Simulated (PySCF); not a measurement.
C2H8BCl2N, neutral, multiplicity 1. Atoms are numbered in the order given.

```xyz
14

B      0.7371     0.0654     0.0722
H      1.8175    -0.4647    -0.0759
Cl     0.5908     0.8563     1.7318
Cl     0.3063     1.1799    -1.3275
C     -0.1710    -2.0331    -1.0839
N     -0.3554    -1.1433     0.0738
C     -1.7533    -0.6959     0.2151
H     -0.8796    -2.8726    -1.0431
H     -0.3355    -1.4436    -1.9949
H      0.8604    -2.4056    -1.0883
H     -0.1072    -1.6572     0.9239
H     -2.4250    -1.5626     0.2882
H     -2.0077    -0.0867    -0.6607
H     -1.8259    -0.0718     1.1137
```

Coordinates come from a PBE0-D3(BJ)/def2-SVP optimisation. The structure was generated by enumeration; whether it is a known compound was not checked.

These are PySCF with PBE/def2-TZVP values and carry that method's errors.

```
Item                                                                                                           Result
---------------------------------------------------------------------------------------------  ----------------------
total energy                                                                                      -1080.61319 hartree
highest occupied level                                                                                       -6.36 eV
lowest empty level                                                                                           -0.54 eV
orbital gap                                                                                                   5.83 eV
dipole moment                                                                                                  6.11 D
quadrupole, principal values (traceless, Buckingham form, about the centre of nuclear charge)   -5.93, 0.68, 5.26 D·Å
mean static polarisability                                                                      74.8 bohr³ (11.09 Å³)
polarisability, principal values                                                               68.3, 75.1, 81.1 bohr³
```
